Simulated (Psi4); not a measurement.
Someone meant to run HF/def2-SVP (Psi4) on niobium atom (Nb), sextet (core potentials on Nb).

The Psi4 input:
```
memory 2 GB

molecule {
0 6
Nb    0.00000000    0.00000000    0.00000000
}

set {
  basis def2-svp
  reference uhf
  maxiter 3
}

energy('scf')
print_variables()
```

Output, abridged:

```
    SOCC [     1,    0,    1,    0,    0,    1,    1,    1 ]
    NA   [     2,    0,    1,    0,    0,    2,    2,    2 ]
    NB   [     1,    0,    0,    0,    0,    1,    1,    1 ]

   @DF-UHF iter   1:   -54.74546753146264   -5.47455e+01   1.11745e-01 ADIIS
    Occupation by irrep:
             Ag   B1g   B2g   B3g    Au   B1u   B2u   B3u
    DOCC [     1,    0,    0,    0,    0,    1,    1,    1 ]
    SOCC [     2,    1,    1,    1,    0,    0,    0,    0 ]
    NA   [     3,    1,    1,    1,    0,    1,    1,    1 ]
    NB   [     1,    0,    0,    0,    0,    1,    1,    1 ]

   @DF-UHF iter   2:   -54.69016433136104    5.53032e-02   7.85444e-02 DIIS/ADIIS
   @DF-UHF iter   3:   -56.09435336776131   -1.40419e+00   3.16889e-02 DIIS/ADIIS

PsiException: Could not converge SCF iterations in 3 iterations.

  Failed to converge.

Traceback (most recent call last):
  File "psi4", line 375, in <module>
  File "<string>", line 23, in <module>
  File "site-packages/psi4/driver/driver.py", line 533, in energy
  File "site-packages/psi4/driver/procrouting/proc.py", line 2760, in run_scf
  File "site-packages/psi4/driver/procrouting/proc.py", line 2047, in scf_helper
  File "site-packages/psi4/driver/procrouting/scf_proc/scf_iterator.py", line 93, in scf_compute_energy
  File "site-packages/psi4/driver/procrouting/scf_proc/scf_iterator.py", line 86, in scf_compute_energy
  File "site-packages/psi4/driver/procrouting/scf_proc/scf_iterator.py", line 609, in scf_iterate

psi4.driver.p4util.exceptions.SCFConvergenceError: Could not converge SCF iterations in 3 iterations.

Printing out the relevant lines from the Psithon --> Python processed input file:
    """)
    core.IO.set_default_namespace("")
    core.set_global_option("BASIS", "def2-svp")
    core.set_global_option("REFERENCE", "uhf")
    core.set_global_option("MAXITER", 3)
--> energy('scf')
    print_variables()

!-----------------------------------------------------!
!                                                     !
!  Could not converge SCF iterations in 3 iterations. !
!                                                     !
!-----------------------------------------------------!
```

Task: Find the mistake and give the fix.

Result: maxiter is too small. The run doesn't converge: `Could not converge SCF iterations in 3 iterations.`. Mend: leave the default.
```diff
   reference uhf
-  maxiter 3
 }
```
The mended run converges to -56.24864 Eh, on the spherical 4d⁵ sextet (⁶S). This is an excited state: the atom's ground state is 4d⁴5s¹ (⁶D), also a sextet, so the multiplicity alone does not select it.
